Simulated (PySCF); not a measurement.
C3H3Cl2FO.
SMILES: `FC(Cl)(Cl)[C@@H]1CO1`

Torsions of this conformer, `[F:1][C:2]([Cl:3])([Cl:4])[C@@H:5]1[CH2:6][O:7]1`: F1–C2–C5–C6 155°.

The closed-shell ground state was solved at several levels (PySCF, density fitting, gas phase, non-relativistic). The structure is a single PBE0-D3(BJ)/def2-SVP conformer in the gas phase; no vibrational or solvent corrections.

```json
{"level": "PBE0/IGLO-III", "basis functions": "293", "total energy (Eh)": "-1211.0681", "HOMO (eV)": "-8.60", "LUMO (eV)": "-0.30", "gap (eV)": "8.30", "dipole (D)": "2.22"}
{"level": "PBE0/pcSseg-0", "basis functions": "77", "total energy (Eh)": "-1209.1547", "HOMO (eV)": "-8.80", "LUMO (eV)": "-0.26", "gap (eV)": "8.54", "dipole (D)": "2.82"}
{"level": "KT3/pcSseg-1", "basis functions": "148", "total energy (Eh)": "-1221.6665", "HOMO (eV)": "-7.13", "LUMO (eV)": "-1.45", "gap (eV)": "5.68", "dipole (D)": "2.16"}
{"level": "PBE0/6-31G*", "basis functions": "112", "total energy (Eh)": "-1210.8795", "HOMO (eV)": "-8.42", "LUMO (eV)": "-0.22", "gap (eV)": "8.20", "dipole (D)": "2.23"}
{"level": "PBE0/6-31G", "basis functions": "77", "total energy (Eh)": "-1210.7419", "HOMO (eV)": "-8.58", "LUMO (eV)": "-0.35", "gap (eV)": "8.23", "dipole (D)": "2.77"}
{"level": "PBE0/pcSseg-2", "basis functions": "308", "total energy (Eh)": "-1211.0895", "HOMO (eV)": "-8.68", "LUMO (eV)": "-0.39", "gap (eV)": "8.29", "dipole (D)": "2.29"}
{"level": "PBE0/6-311+G(2d,p)", "basis functions": "223", "total energy (Eh)": "-1211.0418", "HOMO (eV)": "-8.67", "LUMO (eV)": "-0.60", "gap (eV)": "8.07", "dipole (D)": "2.29"}
{"level": "PBE0/def2-TZVP", "basis functions": "247", "total energy (Eh)": "-1211.0738", "HOMO (eV)": "-8.61", "LUMO (eV)": "-0.31", "gap (eV)": "8.30", "dipole (D)": "2.19"}
{"level": "BHandHLYP/pcSseg-1", "basis functions": "148", "total energy (Eh)": "-1211.3057", "HOMO (eV)": "-10.24", "LUMO (eV)": "0.90", "gap (eV)": "11.14", "dipole (D)": "2.58"}
```

Q: Estimate the row for PBE0/aug-cc-pVDZ, a basis of 196 functions; the other rows only guide the guess.

A: Total energy -1210.9827 Eh, HOMO -8.65 eV, LUMO -0.51 eV, gap 8.14 eV, dipole 2.22 D.

Q: Over all these levels, which gives the widest orbital gap and which the narrowest?

A: BHandHLYP/pcSseg-1 (global hybrid, 50 % exact exchange) has the widest, 11.14 eV, and KT3/pcSseg-1 (GGA) the narrowest, 5.68 eV. The two share the basis. From the narrowest to the widest the HOMO moves by -3.11 eV and the LUMO by +2.35 eV.

Q: How much does the basis alone move the frontier levels among the 8 PBE0 rows (the withheld one included)?

A: The HOMO by 0.38 eV and the LUMO by 0.38 eV. By rising basis size (HOMO, LUMO in eV): pcSseg-0 -8.80, -0.26; 6-31G -8.58, -0.35; 6-31G* -8.42, -0.22; aug-cc-pVDZ -8.65, -0.51; 6-311+G(2d,p) -8.67, -0.60; def2-TZVP -8.61, -0.31; IGLO-III -8.60, -0.30; pcSseg-2 -8.68, -0.39.

Q: How far do the dipole and the HOMO energy spread over the levels?

A: The dipole runs from 2.16 to 2.82 D (mean 2.38 D) and the HOMO from -10.24 to -7.13 eV.

Run times: 10 timed runs behind this (inputs of 10 atoms) took 7 to 76 s of wall time each (median 26 s), on one thread of Arm Neoverse N1 or Arm Neoverse V2. Of these: PBE0/6-31G NMR shielding, 7 s; BHandHLYP/pcSseg-1 NMR shielding, 12 s; KT3/pcSseg-1 NMR shielding, 17 s; PBE0/aug-cc-pVDZ NMR shielding, 35 s; PBE0/def2-TZVP NMR shielding, 51 s; PBE0/pcSseg-2 NMR shielding, 76 s. This isn't a like-for-like benchmark. The hosts were shared, so the times are rough.
